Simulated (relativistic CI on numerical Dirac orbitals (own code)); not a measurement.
# Slater and spin-orbit integrals, Cm XLIII

Calculated at this level of theory: Dirac-Coulomb-Breit CI, separate exchange-only KLI orbitals for each configuration, a model potential for QED, unscaled Slater integrals (own radial code, finite nucleus).

Slater integrals F^k, G^k are unscaled and averaged over j, outside the closed core [Ar] 3d10 4d10; ζ comes from projecting the Hamiltonian with its Breit term on Σ l·s of the shell.

- 4s2.4p6.4f8: F^2(4f,4f) = 357380, F^4(4f,4f) = 233640, F^6(4f,4f) = 171090, ζ(4f) = 38765 cm⁻¹; <r>(4f) = 0.2955, <r^2>(4f) = 0.09961 (bohr units).
- 4s2.4p6.4f7.5s: F^2(4f,4f) = 359840, F^4(4f,4f) = 235350, F^6(4f,4f) = 172380, ζ(4f) = 39373, G^3(4f,5s) = 48280 cm⁻¹; <r>(4f) = 0.2938, <r^2>(4f) = 0.09842, <r>(5s) = 0.5265, <r^2>(5s) = 0.3095 (bohr units).
- 4s2.4p5.4f9: ζ(4p) = 1.727e+06, F^2(4f,4f) = 356900, F^4(4f,4f) = 233310, F^6(4f,4f) = 170840, F^2(4p,4f) = 327280, G^2(4p,4f) = 262970, G^4(4p,4f) = 191800, ζ(4f) = 38419 cm⁻¹; <r>(4p) = 0.3078, <r^2>(4p) = 0.1078, <r>(4f) = 0.2958, <r^2>(4f) = 0.09984 (bohr units).

Averages of the first 5 configurations, taken without configuration mixing, which lowers the lowest level and can move excited configurations by several eV; other configurations of the list can lie among them:

```
 Configuration  Parity  States  Average energy above the lowest level (eV)
   4s2.4p6.4f8    even    3003                                        56.2
4s2.4p6.4f7.5s     odd    6864                                       397.4
   4s2.4p5.4f9    even   12012                                       874.3
    4s.4p6.4f9     odd    4004                                      1269.9
    4p6.4f9.5s     odd    4004                                      2830.1
```

Time and hardware: the run behind this needed 1.2 s (wall time) on one thread (processor not recorded).
